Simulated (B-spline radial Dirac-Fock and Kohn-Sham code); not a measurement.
## Ionisation of each subshell: Bh⁷⁰⁺

System: bohrium as Bh⁷⁰⁺ in the configuration [Kr] 4d1 (predicted ground configuration); nuclear rms radius 5.9733 fm (A = 270).

Input of the calculation (task.json; shells as n, l, electrons):

```json
{"items": [{
  "Z": 107,
  "q": 70,
  "cfg": [[1, 0, 2], [2, 0, 2], [2, 1, 6], [3, 0, 2], [3, 1, 6], [3, 2, 10], [4, 0, 2], [4, 1, 6], [4, 2, 1]],
  "A": 270,
  "rrms": 5.9733,
  "do": ["binding"]
}]}
```

Launch: `python xray_run.py task.json out`

Method: Dirac-Fock ΔSCF + Breit + QED. Computed with a radial finite-basis atomic code. Electron correlation is not included. Energies are counted from the vacuum level.

All terms are in eV, carry their sign (relaxation lowers the binding energy) and add up to the binding energy; ⟨r⟩ is the mean radius of the orbital in the initial state.

```tsv
subshell	−ε (Koopmans)	relaxation	Breit	QED	binding energy	⟨r⟩ (bohr)
K (1s)	174810.9	-76.46	-832.90	-445.12	173456.4	0.011
L1 (2s)	38595.8	-29.07	-115.24	-82.27	38369.2	0.044
L2 (2p1/2)	37574.3	-35.85	-188.96	-14.13	37335.3	0.035
L3 (2p3/2)	29160.9	-26.51	-87.07	-12.20	29035.1	0.047
M1 (3s)	13460.5	-6.89	-26.66	-19.47	13407.4	0.114
M2 (3p1/2)	12999.9	-8.17	-42.79	-3.97	12944.9	0.106
M3 (3p3/2)	10903.4	-5.70	-19.21	-3.78	10874.7	0.127
M4 (3d3/2)	10220.0	-7.87	-18.03	1.04	10195.1	0.108
M5 (3d5/2)	9839.3	-6.97	-12.34	0.19	9820.1	0.114
N1 (4s)	6408.3	-0.96	-9.08	-6.51	6391.7	0.230
N2 (4p1/2)	6184.2	-1.16	-14.06	-1.28	6167.7	0.225
N3 (4p3/2)	5467.6	-0.80	-6.26	-1.32	5459.3	0.255
N4,5 (4d)	5098.0	-0.88	-4.41	0.13	5092.8	0.249
```

For the deepest level, K (1s), the Breit terms make up -0.480 % of the binding energy, QED -0.257 % and orbital relaxation -0.044 %.

Spin-orbit splittings: 2p 8300.2 eV, 3p 2070.3 eV, 3d 375.0 eV, 4p 708.5 eV.

Going to the tabulated ground configuration of the next ion removes an electron from N4,5 (4d), computed at 5092.8 eV. NIST lists 5170 ± 60 eV as the ionisation energy of this species (theoretical), +77.18 eV from the computed value. Where a p, d or f shell is open in either ion the computed value averages over both j values and all terms, while the table refers to the lowest levels; that difference holds spin-orbit splitting (largest in heavy or highly charged ions), term energies where several electrons share open shells, and correlation, and it can reach 10 % or more.
